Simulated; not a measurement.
Isoelectronic series with 18 electrons, all held in the configuration [Ar], which need not be the ground one along the series. Calculated with a radial shooting solver on a logarithmic mesh with Libxc functionals: Dirac Kohn-Sham, PBE, spin-unpolarised, spherical densities, point nucleus. Total energies (hartree) and orbital eigenvalues (Ry):

ion    E (hartree)      3p3/2      3p1/2
Ar      -529.23208   -0.75048   -0.76338
V5+     -943.06251   -8.60658   -8.67772
Ni10+  -1483.29544  -22.32262  -22.54282
As15+  -2151.69333  -41.71238  -42.23625
Sr20+  -2950.75661  -66.75296  -67.81847
Tc25+  -3883.62883  -97.45917  -99.40984
Cd30+  -4954.14077  -133.8632  -137.1736
I35+   -6166.89946  -176.0090  -181.3147
Ce40+   -7527.4129  -223.9503  -232.0835
Eu45+   -9042.2565  -277.7498  -289.7825
Er50+  -10719.2935  -337.4788  -354.7760
Ta55+  -12567.9710  -403.2175  -427.5036
Pt60+  -14599.7228  -475.0545  -508.4979
Bi65+  -16828.5289  -553.0872  -598.4098

Estimate the row of Ra70+.

Answer. E (hartree) -19271.7131; 3p3/2 -637.4211; 3p1/2 -698.0434.

Cost: 15 timed runs behind this took 0.05 to 0.06 s of wall time each (median 0.05 s), on one thread (processor not recorded).
